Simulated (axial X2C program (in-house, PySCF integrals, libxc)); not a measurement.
CnBr⁻: from the spin-free to the two-component result

All values were computed with an in-house relativistic program for diatomic molecules. Spin-free means the one-electron spin-free X2C Hamiltonian; two-component (2c) means X2C with spin–orbit coupling and atomic mean-field two-electron Coulomb terms, the Gaunt term switched off, so the difference of the two also holds small scalar two-electron terms. Basis: Cn dyall-av2z [13s15p12d8f], Br dyall-av2z [8s9p6d] (cores contracted in-house); Gaussian nuclei, density fitting, unrestricted open shells. Masses: Cn 285 u (mass number), Br 78.918 u.

Spin-free state: M_S = 0, Λ = 0 (closed shell); fragments Cn + Br-.

| level | Re (Å) | ωe (cm⁻¹) | De (eV) | μ (D) |
| --- | --- | --- | --- | --- |
| PBE0 | 3.234 | 68.0 | 0.287 | -9.01 |
| MP2 | 3.248 | 68.6 | 0.302 | n/a |
| PBE | 3.229 | 69.9 | 0.323 | -8.68 |
| r2SCAN0 | 3.227 | 70.3 | 0.313 | -9.08 |

Correlated methods: 20 electrons correlated (number of frozen shells: Cn 6 s, 5 p, 3 d, 2 f; Br 3 s, 2 p, 1 d), 198 virtual spin orbitals or spinors in MP2.

Dipoles are positive if Br is the positive end and refer to the centre of mass.

Two-component determinant lowest at the distance of the search:

Ω = 0 (closed shell); fragments Cn + Br-.

| level | Re (Å) | ωe (cm⁻¹) | De (eV) | μ (D) |
| --- | --- | --- | --- | --- |
| PBE0 | 3.057 | 82.3 | 0.423 | -7.22 |
| MP2 | 3.124 | 78.4 | 0.373 | n/a |
| PBE | 3.070 | 83.2 | 0.488 | -6.90 |
| r2SCAN0 | 3.054 | 83.8 | 0.448 | -7.31 |

Problem. From the two tables, how do the constants change at the MP2 level (2c against spin-free)?

Solution. At the MP2 level Re decreases by 0.124 Å and ωe increases by 9.8 cm⁻¹; De changes by 0.071 eV.

The state is one determinant whose occupation by symmetry is held fixed; it was picked as the lowest of a PBE0 search that is not exhaustive. Dissociation energies refer to the lowest single-determinant-based atoms at the same level and basis.

Cost: 8 timed runs behind this (inputs of 2 atoms) needed 3.4 to 15 s of wall time each (median 8.4 s), on one thread of Arm Neoverse V1. The hosts were shared, so the times are rough.
